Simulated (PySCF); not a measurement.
The numbers below are computed, except where a source is named.
## CH5GeSe3

The system: CH5GeSe3, a small molecule (built as: end group CH2); neutral, doublet. The structure, one conformer, was relaxed in the gas phase by PBE0-D3(BJ)/def2-SVP. No frequency run checks that it is a minimum.

SMILES: [CH2][Ge]([SeH])([SeH])[SeH]

```xyz
10

Se    1.189   -1.413   -1.304
Ge   -0.161    0.030    0.000
Se   -2.117    0.318   -1.285
Se    1.034    1.994    0.523
C    -0.691   -0.716    1.677
H     2.400   -1.059   -0.546
H    -1.345    0.513   -2.522
H     1.370    2.243   -0.886
H    -1.347   -1.590    1.718
H    -0.290   -0.346    2.626
```
Atoms count from 1 in this order.

EPR values by unrestricted B3LYP, IGLO-III on C, def2-TZVP-core on Ge Se, pcH-1 on H (-core: s and p functions uncontracted, three tight s functions added).

Q: Predict g and the largest hyperfine couplings. Where does the spin sit?

A: g = 1.9940, 2.0020, 2.0044. The spin sits on C5 (105 %, bonded to 1 Ge + 2 H) by Mulliken populations.
```tsv
atom	isotope	isotropic (MHz)	dipolar, principal values (MHz)
C5	13C	85.7	-75.7, -74.1, 149.9
H10	1H	-59.0	-36.4, -1.1, 37.5
H9	1H	-58.3	-36.2, -1.4, 37.6
Se1	77Se	7.7	-33.6, -31.8, 65.4
Se3	77Se	30.9	-8.0, -7.7, 15.8
Ge2	73Ge	21.0	-0.9, -0.6, 1.5
```

Q: How do the isotropic couplings move with BHandHLYP?

A: C5 85.7 to 110.1 MHz, H10 -59.0 to -69.2 MHz, H9 -58.3 to -68.0 MHz, Se1 7.7 to 12.2 MHz.

Hyperfine couplings lack scalar relativity, which matters from Cu on.

Run times: of two timed runs behind this (inputs of 10 atoms), the shorter took 18 min of wall time and the longer 19 min, on one thread of Arm Neoverse V1. The hosts were shared with other jobs.
